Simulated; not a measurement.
Gd(OMe)3 (C₃H₉GdO₃). Total charge 0; octet. Geometry r2SCAN-D4/def2-SVP.

```xyz
16

Gd    0.2690    0.4179    1.0143
O    -1.7242   -0.0203    1.0783
C    -3.0409   -0.3908    0.8705
H    -3.7491    0.4109    1.1655
H    -3.3172   -1.2941    1.4531
H    -3.2465   -0.6216   -0.1948
O     0.7004    1.8791   -0.3448
C     0.9010    2.6863   -1.4506
H     1.2225    3.7079   -1.1603
H    -0.0208    2.8026   -2.0572
H     1.6848    2.2851   -2.1261
O     1.4268   -1.2435    0.7500
C     2.0756   -2.3954    0.3424
H     1.6074   -3.3104    0.7614
H     3.1393   -2.4049    0.6594
H     2.0719   -2.5089   -0.7613
```

In the def2 sets Gd takes a core potential; there is no spin–orbit coupling. HSE06 is defined as in plane-wave codes, on full-range PBE exchange.

Q: Estimate the α-spin orbital energies around the gap (eV) with HF/def2-TZVP, PBE-D4/def2-SVP, PBE-D4/def2-TZVP, PBE0-D4/def2-SVP, HSE06-D4/def2-TZVP.

A: 
```
orbital  HF/def2-TZVP  PBE-D4/def2-SVP  PBE-D4/def2-TZVP  PBE0-D4/def2-SVP  HSE06-D4/def2-TZVP
 HOMO−5        -11.26            -5.79             -6.07             -7.32               -7.15
 HOMO−4        -11.25            -5.78             -6.07             -7.31               -7.14
 HOMO−3        -10.94            -5.45             -5.73             -6.98               -6.81
 HOMO−2        -10.93            -5.45             -5.72             -6.97               -6.80
 HOMO−1        -10.80            -5.40             -5.69             -6.89               -6.73
   HOMO        -10.65            -5.04             -5.34             -6.60               -6.45
   LUMO          0.25            -2.00             -2.17             -1.40               -1.91
 LUMO+1          1.95             0.00             -0.23              0.59                0.02
 LUMO+2          1.96             0.01             -0.23              0.59                0.03
 LUMO+3          2.14             0.17              0.03              0.75                0.30
 LUMO+4          3.14             0.58              0.34              1.20                0.64
 LUMO+5          4.34             0.85              0.53              1.60                0.89
 β HOMO        -10.86            -5.30             -5.59             -6.80               -6.65
 β LUMO          0.34            -2.15             -2.43             -1.18               -1.66
```

Time and hardware: 5 timed runs behind this (inputs of 16 atoms) took 6.5 to 27 s of wall time each (median 11 s), on 4 threads of Arm Neoverse V2. Of these: PBE-D4/def2-SVP single point, 6.5 s; PBE0-D4/def2-SVP single point, 9 s; PBE-D4/def2-TZVP single point, 11 s. Launch command: `dft run in.yaml --threads 4 --pin off --events-out ev --progress --plain --max-ram 6963MiB`. The times give a sense of scale, and aren't a controlled comparison. The hosts were shared, so the times are rough. The program was a development build.
